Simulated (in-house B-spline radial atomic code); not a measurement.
Spin-orbit splittings of orbital energies (j = l + 1/2 less j = l - 1/2) and ratios of mean radii (lower j over upper j) along the 47-electron series, configuration [Kr] 4d10 4f1. Computed with a radial B-spline atomic code at the basis-set limit: Dirac-Hartree-Fock, average of the configuration, finite nuclei.

```tsv
ion	Z	splitting of 4p (eV)	radius ratio of 4p	splitting of 3p (eV)	radius ratio of 3p	splitting of 3d (eV)	radius ratio of 3d
Bi36+	83	155.58	0.93298	532.67	0.91039	111.65	0.96982
Po37+	84	166.37	0.93124	566.12	0.90794	118.23	0.96906
At38+	85	?	?	?	?	?	?
Rn39+	86	189.82	0.92765	638.43	0.90288	132.3	0.96752
Fr40+	87	202.54	0.92579	677.47	0.90027	139.8	0.96674
Ra41+	88	?	?	?	?	?	?
Ac42+	89	230.12	0.92193	761.81	0.89488	155.77	0.96513
Th43+	90	?	?	?	?	?	?
Pa44+	91	260.81	0.91788	855.15	0.88924	173.1	0.96348
U45+	92	277.41	0.91579	905.44	0.88634	182.3	0.96264
Np46+	93	294.92	0.91364	958.39	0.88336	191.87	0.96179
Pu47+	94	313.36	0.91144	1014.01	0.88032	201.82	0.96093
Am48+	95	332.79	0.90919	1072.52	0.8772	212.17	0.96006
Cm49+	96	353.28	0.90688	1134.08	0.87401	222.92	0.95917
```

(1) Fill in the row of At38+.

(2) Fill in the row of Ra41+.

(3) Fill in the row of Th43+.

(4) With what power of Z does the column «splitting of 3p (eV)» change over this range?

Results:

(1) splitting of 4p (eV): 177.78; radius ratio of 4p: 0.92946; splitting of 3p (eV): 601.35; radius ratio of 3p: 0.90544; splitting of 3d (eV): 125.12; radius ratio of 3d: 0.9683.

(2) splitting of 4p (eV): 215.96; radius ratio of 4p: 0.92388; splitting of 3p (eV): 718.56; radius ratio of 3p: 0.8976; splitting of 3d (eV): 147.62; radius ratio of 3d: 0.96594.

(3) splitting of 4p (eV): 245.06; radius ratio of 4p: 0.91993; splitting of 3p (eV): 807.28; radius ratio of 3p: 0.89209; splitting of 3d (eV): 164.26; radius ratio of 3d: 0.96431.

(4) A fit of the logarithm of its size against log Z from Z = 83 to 96 has slope 5.19. An unscreened hydrogenic electron would give 4 at low Z; screening and relativity both raise the apparent power.

Run times: 14 timed runs behind this took 0.7 to 1.4 s of wall time each (median 0.89 s), on one thread (processor not recorded).
